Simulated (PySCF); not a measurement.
# SMILES [SeH]C1CC1, C₃H₆Se

Molfile (atoms numbered from 1):
```
C3H6Se
     RDKit          3D

 10 10  0  0  0  0  0  0  0  0999 V2000
    1.6586   -1.1951   -0.7457 Se  0  0  0  0  0  2  0  0  0  0  0  0
    0.2642   -0.4257    0.3763 C   0  0  0  0  0  0  0  0  0  0  0  0
   -1.1083   -0.2698   -0.1986 C   0  0  0  0  0  0  0  0  0  0  0  0
   -0.2686    0.9379    0.0676 C   0  0  0  0  0  0  0  0  0  0  0  0
    2.7098   -0.3250   -0.2585 H   0  0  0  0  0  0  0  0  0  0  0  0
    0.3586   -0.7342    1.4102 H   0  0  0  0  0  0  0  0  0  0  0  0
   -1.9545   -0.4727    0.4407 H   0  0  0  0  0  0  0  0  0  0  0  0
   -1.2640   -0.5550   -1.2293 H   0  0  0  0  0  0  0  0  0  0  0  0
    0.1370    1.4649   -0.7832 H   0  0  0  0  0  0  0  0  0  0  0  0
   -0.5239    1.5793    0.8980 H   0  0  0  0  0  0  0  0  0  0  0  0
  1  2  1  0
  2  3  1  0
  3  4  1  0
  4  2  1  0
  1  5  1  0
  2  6  1  0
  3  7  1  0
  3  8  1  0
  4  9  1  0
  4 10  1  0
M  END
```

Method: GIAO B97-2/pcSseg-1 magnetisability, rotational g tensor and spin-rotation constants, non-relativistic, gas phase (PySCF). Geometry: GFN2-xTB.

The calculation is non-relativistic, which matters for the atoms heavier than Zn.

(1) What are the magnetisability and the molar susceptibility?

(2) Split it along the inertial axes a, b, c into diamagnetic and paramagnetic parts about the centre of mass, with the quadrupole moment.

(3) And the rotational g tensor?

Answers

(1) Isotropic -1131 × 10⁻³⁰ J/T², or -68.1 × 10⁻⁶ cm³/mol; principal values -1307, -1064, -1021 × 10⁻³⁰ J/T², anisotropy 267 × 10⁻³⁰ J/T² (root of half the summed squared differences of the principal values). The susceptibility is in cgs units.

(2) 
```
axis  χ (10⁻⁶ cm³/mol)  diamagnetic (10⁻⁶ cm³/mol)  paramagnetic (10⁻⁶ cm³/mol)  summed x² of all electrons (Å²)  quadrupole Θ (D Å)
   a             -74.3                      -164.0                         89.7                            111.1               +1.09
   b             -61.6                      -539.5                        477.8                             22.6               +0.64
   c             -68.4                      -567.2                        498.8                             16.1               -1.73
```
Anisotropies 2χaa − χbb − χcc = -18.6 and 2χbb − χaa − χcc = +19.5 × 10⁻⁶ cm³/mol. Θ is traceless in Buckingham's convention.

(3) 
| axis | rotational constant (GHz) | g | nuclear part | electronic part |
| --- | --- | --- | --- | --- |
| a | 15.5671 | +0.0594 | 0.7151 | -0.6557 |
| b | 2.4874 | -0.0050 | 0.5534 | -0.5584 |
| c | 2.3596 | +0.0043 | 0.5572 | -0.5529 |

Asymmetric top; isotopes 12C, 1H, 80Se; no vibrational averaging.

The PySCF run behind this (10 atoms in its input) took 12 s on one thread of Intel Xeon 6975P-C, with a peak memory of 0.62 GiB. The host was shared with other jobs.
